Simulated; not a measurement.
The numbers below are computed, except where a source is named.
Bi2+, configuration [Hg] 6p0.75 7s0.25 (fractional occupations, a model configuration).

Code: a radial shooting solver on a logarithmic mesh with Libxc functionals. Model: scalar-relativistic Kohn-Sham, PBEsol, spin-unpolarised, spherical densities, point nucleus.

Energy parts (eV):
part                       energy
total                  -585701.40
kinetic                 664573.77
electron-nucleus      -1463005.69
Hartree                 223297.54
exchange-correlation    -10567.02

Orbitals (lengths in bohr, moments of r in powers of bohr; r(max) is where P^2 peaks):
| orbital | occ. | eigenvalue (eV) | <r^2> | r(max) | <1/r> |
|---|---|---|---|---|---|
| 1s | 2 | -90676.70 | 0.0003460 | 0.009655 | 103.4 |
| 2s | 2 | -16307.59 | 0.005243 | 0.05619 | 24.28 |
| 2p | 6 | -13950.84 | 0.004487 | 0.04691 | 21.22 |
| 3s | 2 | -3950.418 | 0.03370 | 0.1585 | 8.992 |
| 3p | 6 | -3277.339 | 0.03503 | 0.1589 | 8.108 |
| 3d | 10 | -2601.978 | 0.02902 | 0.1294 | 7.602 |
| 4s | 2 | -920.7194 | 0.1604 | 0.3558 | 3.879 |
| 4p | 6 | -700.2301 | 0.1842 | 0.3760 | 3.479 |
| 4d | 10 | -448.5084 | 0.2060 | 0.3816 | 3.131 |
| 5s | 2 | -176.3872 | 0.7724 | 0.7701 | 1.647 |
| 4f | 14 | -171.2672 | 0.2322 | 0.3419 | 2.745 |
| 5p | 6 | -114.3949 | 1.012 | 0.8599 | 1.411 |
| 5d | 10 | -45.5018 | 1.731 | 1.033 | 1.070 |
| 6s | 2 | -31.5841 | 4.729 | 1.829 | 0.6238 |
| 6p | 0.75 | -19.8688 | 7.560 | 2.263 | 0.4868 |
| 7s | 0.25 | -10.3961 | 25.20 | 4.437 | 0.2662 |
| 6d | 0 | -9.2025 | 19.58 | 3.583 | 0.2996 |
| 7p | 0 | -7.5837 | 38.71 | 5.578 | 0.2161 |

The highest occupied level is 7s at -10.396 eV. Summed over all electrons, <r^2> = 53.70 bohr^2, which gives a Langevin (diamagnetic) susceptibility term of -42.5 x 10^-6 cm^3/mol.

Run time: the run behind this took 0.19 s (wall time) on one thread (processor not recorded).
